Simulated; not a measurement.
Species: Er3+. Configuration: [Xe] 4f11. All-electron calculation, scalar-relativistic Kohn-Sham, r2SCAN, spin-polarised, spherical densities, finite nucleus; open shells are filled with parallel spins first (spin-orbit coupling, left out, can overturn this in heavy ions); meta-GGA in the generalised Kohn-Sham scheme; Fermi nuclear charge, rms radius 5.2516 fm. Program: a radial shooting solver on a logarithmic mesh with Libxc functionals.

Local quantities along the radius. ELF = 1/(1 + alpha^2) is the electron localisation function; alpha = (tau - tau_W)/tau_unif compares the Pauli kinetic energy density with that of the uniform gas (summed over spins). tau is taken from the large components.

r (bohr),ELF,alpha
0.001942,0.999,0.02750
0.002569,0.999,0.03108
0.003399,0.999,0.03689
0.004498,0.998,0.04653
0.005904,0.996,0.06271
0.007812,0.991,0.09358
0.01034,0.976,0.1565
0.01357,0.922,0.2906
0.01795,0.735,0.6008
0.02375,0.430,1.150
0.03117,0.331,1.421
0.04125,0.506,0.9879
0.05458,0.718,0.6261
0.07221,0.702,0.6513
0.09478,0.437,1.135
0.1254,0.375,1.290
0.1659,0.665,0.7091
0.2178,0.706,0.6455
0.2882,0.302,1.519
0.3813,0.406,1.209
0.5005,0.714,0.6333
0.6622,0.590,0.8336
0.8762,0.337,1.404
1.159,0.473,1.056
1.522,0.624,0.7770
2.013,0.446,1.114
2.664,0.090,3.182
3.497,0.003,17.57
4.627,0.000,226.8

On this mesh the ELF has minima near r = 0.031, 0.11, 0.33, 0.88 bohr, which separate the shells, and maxima near 0.063 (0.74), 0.19 (0.73), 0.50 (0.71), 1.5 (0.62).

Time and hardware: the run behind this took 0.3 s of wall time on one thread (processor not recorded).
